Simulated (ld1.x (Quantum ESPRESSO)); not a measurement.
**An all-electron radial function and its pseudo partner (americium)**

Columns: radius, all-electron u(r) and pseudo u(r) of the 6d shell (level -1.18 eV) of americium in the configuration [Xe] 4f14 5d10 5f7 6s2 6p6 6d0 7s2 7p0; PBE, scalar-relativistic, PAW scheme, ld1.x (Quantum ESPRESSO) 7.5.

```csv
r (bohr),all-electron,pseudo
0.202,-0.1036,-0.0007
0.405,0.0178,-0.0058
0.607,0.2145,-0.0189
0.810,0.1605,-0.0426
1.012,-0.0049,-0.0778
1.215,-0.1753,-0.1242
1.418,-0.3117,-0.1794
1.620,-0.4084,-0.2396
1.822,-0.4715,-0.3009
2.025,-0.5091,-0.3590
2.228,-0.5280,-0.4097
2.430,-0.5339,-0.4496
2.632,-0.5310,-0.4774
2.835,-0.5224,-0.4927
3.037,-0.5102,-0.4965
3.240,-0.4955,-0.4909
3.442,-0.4793,-0.4786
3.645,-0.4622,-0.4623
3.847,-0.4445,-0.4446
4.050,-0.4263,-0.4263
4.252,-0.4081,-0.4081
4.455,-0.3897,-0.3897
4.658,-0.3714,-0.3714
4.860,-0.3534,-0.3534
5.062,-0.3357,-0.3357
5.265,-0.3185,-0.3185
```

**Question.** How many radial nodes do the two functions have?

**Answer.** The all-electron 6d function has n − l − 1 = 3 (the table is too coarse to show those close to the nucleus); the pseudo-wave has 0, since the states of the same l below it are removed with the core.

**Question.** At about which radius was the pseudo-wave matched?

**Answer.** 4.05 bohr. The columns agree to 0.0005 from 3.65 bohr on; several derivatives are matched, so the curves merge somewhat inside the radius.

**Question.** Where does each function peak?

**Answer.** Outermost all-electron maximum near 2.43 bohr, pseudo maximum near 3.04 bohr (to the table’s step).

**Question.** Is the pseudo-wave norm-conserving?

**Answer.** No, it belongs to a PAW set: the norm inside the radius is not constrained, and the difference is carried by the augmentation charge.

The run behind this took 3.1 s of wall time on one thread (processor not recorded).
